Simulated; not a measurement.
Reactions of `O=CCCl`.

Program: an electronic-structure code. Geometries: PBE0-D4/def2-TZVP. ΔE: electronic, gas phase. CCSD(T)/CBS is the MP2 limit (def2-TZVPP, def2-QZVPP) plus CCSD(T) − MP2 in def2-TZVPP, frozen cores. This one scheme is used for every species. DFT in def2-TZVPP. def2 core potentials past Kr. For Te outer-core shells are correlated without core-valence functions, which leaves a few kJ/mol of doubt a bond. One conformer a species, not always the lowest.

```tsv
reaction	MP2/CBS(def2) (kJ/mol)	ωB97M-V (kJ/mol)	HF/CBS(def2) (kJ/mol)	CCSD(T)/CBS(def2) (kJ/mol)
`O=CCCl` + H₂ → `CCl` + `C=O`	-28	-31	-53	-33
`O=CCCl` + H₂S → `O=CCS` + HCl	-20	-17	-5	-17
`O=CCCl` + `BS` → `BSC=O` + `CCl`	-16	-11	-1	-12
`O=CCCl` + H₂Te → `ClC[TeH]` + `C=O`	25	40	46	31
`O=CCCl` + `COCCO` → `COCCOC=O` + `CCl`	-52	-57	-52	-52
```

Largest T1 diagnostic: 0.018, for `BSC=O`.

Wall-clock times of runs on species here: MP2/def2-QZVPP single point (6 runs), 5.5 to 17 s each. They ran on 2 threads of various AMD EPYC, Arm Neoverse and Intel Xeon processors, plus one NVIDIA H100 GPU for 2 of the runs. Shared hosts and GPUs; development build.
